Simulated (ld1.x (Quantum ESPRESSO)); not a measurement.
## Re (Z = 75): TM pseudisation with PBE, scalar-relativistic reference atom.

| Item | Value |
| --- | --- |
| Element | rhenium (Re) |
| Generator | ld1.x (Quantum ESPRESSO) 7.5 |
| Type | norm-conserving Troullier–Martins (Kleinman–Bylander form) |
| Functional | PBE |
| Relativity | scalar-relativistic |
| Frozen core | [Xe] |
| Valence charge | 21 |
| Reference configuration | 4f14 5d6 6s1 6p0 |
| Partial waves | 6s (bound): rc 2.05 bohr; 6p (bound, empty): rc 3.05 bohr; 5d (bound): rc 1.95 bohr; 4f (bound): rc 0.55 bohr |
| Local potential | all-electron potential smoothed inside 1.90 bohr (lloc = -2) |
| Core correction | Bessel-smoothed model core inside 0.45 bohr |

All-electron outer shells of the reference configuration (PBE, scalar-relativistic, ld1.x):

| shell | level (eV) | outermost node (bohr) | outermost maximum (bohr) |
| --- | --- | --- | --- |
| 5s | -83.09 | 0.52 | 0.93 |
| 5p | -45.00 | 0.56 | 1.06 |
| 4f | -40.10 | – | 0.41 |
| 6s | -5.30 | 1.25 | 2.61 |
| 5d | -4.00 | 0.62 | 1.45 |
| 6p | -1.07 | 1.50 | 3.84 |

(1) Does the generator finish with these settings?

Answers

(1) No. ld1.x (Quantum ESPRESSO) 7.5 stopped with "run_pseudo: Errors in PS-KS equation": the pseudo-atom solver did not find the valence states with the expected number of nodes, which is the usual sign of a ghost state.

The run behind this lasted 0.48 s of wall time on one thread (processor not recorded).
